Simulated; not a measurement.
Rn+, configuration [Xe] 4f13.5 5d9.5 6s2 6p6 (fractional occupations, a model configuration). All-electron calculation, Dirac Kohn-Sham, PBEsol, spin-unpolarised, spherical densities, finite nucleus; open shells fill j = l - 1/2 first; Fermi nuclear charge, rms radius 5.6915 fm. Program: a radial shooting solver on a logarithmic mesh with Libxc functionals.

Spin-orbit splittings of the eigenvalues, e(l+1/2) - e(l-1/2), with zeta = 2 splitting/(2l+1) and mean radii in bohr:

shell,occ.,splitting (eV),zeta (eV),<r> j=l-1/2,<r> j=l+1/2
2p,6,2749,1833,0.05104,0.06046
3p,6,621.6,414.4,0.1533,0.1704
3d,10,130.2,52.08,0.1475,0.1526
4p,6,157.0,104.7,0.3558,0.3909
4d,10,29.33,11.73,0.3914,0.4023
4f,13.5,7.136,2.039,0.4016,0.4072
5p,6,33.66,22.44,0.8036,0.8854
5d,9.5,4.695,1.878,1.033,1.066
6p,6,4.422,2.948,2.070,2.340

Run time: the run behind this took 0.18 s of wall time on one thread (processor not recorded).
